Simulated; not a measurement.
The program was given this input:
Input:
```yaml
crystal:
  periodic: [false, false, false]
  atoms:
    - {symbol: C, position_ang: [0.11969841, 0.72071728, -0.00763830]}
    - {symbol: N, position_ang: [-0.08484190, -0.65766184, 0.00683957]}
    - {symbol: H, position_ang: [-0.51938453, -1.00090422, 0.85240262]}
    - {symbol: H, position_ang: [-0.52837018, -1.01721263, -0.82720202]}
    - {symbol: H, position_ang: [0.46666690, 1.15768540, 0.90941225]}
    - {symbol: H, position_ang: [0.45679066, 1.13976065, -0.93666007]}
basis:
  gaussian:
    orbitals: def2-SVPD
magnetization: {spin_polarized: true, initial_magnetization: 1}
correlation: {method: mp2, electrons: outside_noble_gas}
accuracy: high
```

**Question.** What number of basis functions does MP2/def2-SVPD give?

**Answer.** 72

**Question.** Predict the total energy from MP2/def2-SVPD.

**Answer.** -94.842807 Ha

**Question.** Estimate the MP2 correlation energy that MP2/def2-SVPD returns for this input.

**Answer.** -0.3118 Eh

**Question.** Give the SCF-reference <S^2> at the level MP2/def2-SVPD.

**Answer.** 0.762
